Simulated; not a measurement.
Reaction (cleavage of the Si–B bond): `CO[SiH2]BO` + `[NH2][GeH3]` → `CO[SiH2][NH][GeH3]` + `BO`

Calculated with an electronic-structure code (gas phase, PBE0-D4/def2-TZVP geometries, no zero-point term in ΔE). CCSD(T)/CBS adds triple-zeta CCSD(T) − MP2 to the extrapolated MP2 energy (def2 sets, frozen cores). This one scheme is used for every species. Functionals use def2-TZVPP. B3LYP here is the variant with VWN-RPA as its local correlation; programs differ in this. For Ge outer-core shells are correlated without core-valence functions, which leaves a few kJ/mol of doubt a bond. Scalar relativity is left out up to krypton. One conformer a species, not always the lowest.

```
             level  ΔE (kJ/mol)  difference from CCSD(T)/CBS
         r2SCAN-D4        -89.1                          7.3
          B3LYP-D4        -93.9                          2.5
           ωB97M-V        -96.2                          0.2
            B2PLYP        -95.8                          0.6
    MP2/def2-TZVPP       -104.5                         -8.1
SCS-MP2/def2-TZVPP       -104.4                         -8.0
     HF/def2-QZVPP       -113.5                        -17.1
    MP2/def2-QZVPP       -105.1                         -8.7
     MP2/CBS(def2)       -104.6                         -8.2
    CCSD/CBS(def2)        -98.3                         -1.9
       CCSD(T)/CBS        -96.4                            0
```

Largest T1 diagnostic among the species: 0.014.

In def2-TZVPP, CCSD(T) changes the Hartree–Fock value by +15.7 kJ/mol (the triples alone add +2.0 kJ/mol) and MP2 changes it by +7.5 kJ/mol. From PBE to PBE0 (25 % exact exchange), in def2-TZVPP and without D4, ΔE moves by −8.9 kJ/mol. The D4 term adds −4.7 kJ/mol with B3LYP and −2.7 kJ/mol with PBE0; it sums over pairs of atoms, weighted by their polarisabilities, and B3LYP, whose exchange is more repulsive, gets the larger term.

CCSD(T)/CBS has its own doubt, a few kJ/mol and more with outer-core shells, so smaller differences from it don't rank the levels.

Wall times of runs on species here (5 to 14 atoms): PBE0-D4/def2-TZVPP single point (4 runs), 0.65 to 15 s each on 2 to 4 threads, plus one NVIDIA H100 GPU for one of the runs; r2SCAN-D4/def2-TZVPP single point (4 runs), 1.5 to 17 s each on 2 to 4 threads, plus one NVIDIA H100 GPU for one of the runs; CCSD(T)/def2-TZVPP single point (4 runs), 2.5 s to 3.2 min each on 2 to 4 threads, plus one NVIDIA H100 GPU for one of the runs; CCSD(T)/def2-QZVPP single point, 37 s on 2 threads. They ran on AMD EPYC 7R13 or Arm Neoverse V1 (where recorded). Some hosts and some GPUs were shared with other jobs. The program was a development build.
